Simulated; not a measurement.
Values are calculated unless marked as measured or tabulated.
Ionisation of neutral curium, [Rn] 5f7 6d1 7s2, to [Rn] 5f7 7s2 as the strength of local exchange is varied. Level of theory: scalar-relativistic Kohn-Sham, Slater X-alpha exchange (alpha = 2/3 is LDA exchange), no correlation, spin-unpolarised, spherical densities, finite nucleus; Fermi nuclear charge, rms radius 5.8153 fm (a radial shooting solver on a logarithmic mesh with Libxc functionals).

alpha = 0.589: E(Cm) (hartree) -31116.9406; exchange (hartree) -427.0284; IE (eV) 3.805; -e of the level emptied (eV) 0.850 (6d); <r> of it (bohr) 3.531
alpha = 0.667: E(Cm) (hartree) -31174.0417; exchange (hartree) -484.5043; IE (eV) 4.375; -e of the level emptied (eV) 1.268 (6d); <r> of it (bohr) 3.326
alpha = 0.684: E(Cm) (hartree) -31186.5013; exchange (hartree) -497.0596; IE (eV) 4.504; -e of the level emptied (eV) 1.367 (6d); <r> of it (bohr) 3.288
alpha = 0.739: E(Cm) (hartree) -31226.8474; exchange (hartree) -537.7492; IE (eV) 4.935; -e of the level emptied (eV) 1.701 (6d); <r> of it (bohr) 3.176
alpha = 0.773: E(Cm) (hartree) -31251.8157; exchange (hartree) -562.9560; IE (eV) 5.210; -e of the level emptied (eV) 1.919 (6d); <r> of it (bohr) 3.113
alpha = 0.808: E(Cm) (hartree) -31277.5400; exchange (hartree) -588.9466; IE (eV) 5.501; -e of the level emptied (eV) 2.153 (6d); <r> of it (bohr) 3.054
alpha = 1.006: E(Cm) (hartree) -31423.4785; exchange (hartree) -736.7886; IE (eV) 7.273; -e of the level emptied (eV) 3.633 (6d); <r> of it (bohr) 2.784
alpha = 1.015: E(Cm) (hartree) -31430.1287; exchange (hartree) -743.5413; IE (eV) 7.359; -e of the level emptied (eV) 3.706 (6d); <r> of it (bohr) 2.774

NIST Atomic Spectra Database: 5.992 eV (measured). The Delta-SCF value meets it near alpha = 0.86. Spin polarisation and multiplet splitting are left out, so open shells lie too high by an amount that depends on their filling. Spin-orbit splitting is averaged out at the scalar-relativistic level.

Beside tabulated values, note that spin-unpolarised runs miss the spin-polarisation part of the exchange energy of open shells, and scalar-relativistic runs lack spin-orbit coupling.

Run times: 16 timed runs behind this took 0.16 to 0.18 s of wall time each (median 0.17 s), on one thread (processor not recorded).
